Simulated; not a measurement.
Results of a calculation; reference values are marked as such.
Task: The fermium ion Fm44+, configuration [Kr] 4d10 4f10. Code: a radial shooting solver on a logarithmic mesh with Libxc functionals. Model: scalar-relativistic Kohn-Sham, LDA (Slater exchange, VWN5 correlation), spin-polarised, spherical densities, finite nucleus; open shells are filled with parallel spins first (spin-orbit coupling, left out, can overturn this in heavy ions); Fermi nuclear charge, rms radius 5.89 fm (estimated from 0.836 A^(1/3) + 0.57 fm). Some entries of the table are withheld. Estimate them.

| orbital | occ. | eigenvalue (eV) | <r^2> (bohr^2) |
|---|---|---|---|
| 1s down | 1 | -144246.6 | 0.0002052 |
| 1s up | 1 | -144246.6 | 0.0002052 |
| 2s up | 1 | -29302.21 | 0.003028 |
| 2s down | 1 | -29301.81 | 0.003028 |
| 2p up | 3 | -23914.85 | 0.002843 |
| 2p down | 3 | -23914.46 | 0.002842 |
| 3s up | 1 | -8869.864 | 0.01934 |
| 3s down | 1 | -8863.496 | 0.01932 |
| 3p up | 3 | -7398.703 | 0.02144 |
| 3p down | 3 | -7391.814 | 0.02142 |
| 3d up | 5 | -6288.210 | 0.01794 |
| 3d down | 5 | -6282.670 | 0.01792 |
| 4s up | 1 | -3536.776 | 0.08390 |
| 4s down | 1 | -3527.815 | 0.08401 |
| 4p up | 3 | -3039.126 | 0.09815 |
| 4p down | 3 | -3030.905 | 0.09831 |
| 4d up | 5 | -2607.875 | (1) |
| 4d down | 5 | -2599.778 | (2) |
| 4f up | 7 | -2192.488 | 0.08972 |
| 4f down | 3 | -2183.047 | 0.09005 |

Result: 
(1) 4d up <r^2> (bohr^2): 0.1023
(2) 4d down <r^2> (bohr^2): 0.1025

Run time: the run behind this took 0.2 s of wall time on one thread (processor not recorded).
